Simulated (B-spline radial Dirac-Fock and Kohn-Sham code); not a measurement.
## Atomic thorium: differential elastic cross section for electrons at 12.8 keV

Model: relativistic (Dirac) partial waves in the static field of the Dirac-Fock atom with Furness-McCarthy exchange, without polarisation or absorption potentials. Program: a radial finite-basis atomic code.

Input file task.json (cfg lists n, l and occupation; rrms is the nuclear radius in fm):

```json
{"items": [{
  "Z": 90,
  "q": 0,
  "cfg": [[1, 0, 2], [2, 0, 2], [2, 1, 6], [3, 0, 2], [3, 1, 6], [3, 2, 10], [4, 0, 2], [4, 1, 6], [4, 2, 10], [4, 3, 14], [5, 0, 2], [5, 1, 6], [5, 2, 10], [6, 0, 2], [6, 1, 6], [6, 2, 2], [7, 0, 2]],
  "A": 232,
  "rrms": 5.7848,
  "do": "elastic",
  "energies": [[12800.0, 0]],
  "theta": [0, 10, 20, 30, 40, 50, 60, 70, 80, 90, 100, 110, 120, 130, 140, 150, 160, 170, 180]
}]}
```

Launch: `python xray2_run.py task.json out`

| θ (°) | dσ/dΩ (Å²/sr) | Sherman function |
| --- | --- | --- |
| 0 | 277 | 0.000 |
| 10 | 0.822 | 0.001 |
| 20 | 0.105 | 0.007 |
| 30 | 0.0334 | -0.009 |
| 40 | 0.0153 | -0.040 |
| 50 | 0.00846 | -0.030 |
| 60 | 0.00516 | 0.046 |
| 70 | 0.00330 | 0.154 |
| 80 | 0.00219 | 0.222 |
| 90 | 0.00156 | 0.168 |
| 100 | 0.00128 | -0.032 |
| 110 | 0.00127 | -0.253 |
| 120 | 0.00147 | -0.354 |
| 130 | 0.00180 | -0.342 |
| 140 | 0.00218 | -0.279 |
| 150 | 0.00256 | -0.204 |
| 160 | 0.00286 | -0.132 |
| 170 | 0.00306 | -0.065 |
| 180 | 0.00313 | 0.000 |

The total elastic cross section is 1.16 Å², the first transport cross section 0.0380 Å² and the second, weighted with (3/2) sin²θ, 0.0604 Å². The mean deflection is ⟨1 − cos θ⟩ = 0.0327, and 0.95 % of the collisions scatter beyond 90°.

On this grid of angles the cross section has a minimum near 110°.

Phase shifts modulo π (rad) for κ = −1 to −5: 1.069, -0.723, 1.186, 0.288, -0.362.

Values without a named source are computed, but for edge energies of neutral atoms, which are taken from tables.
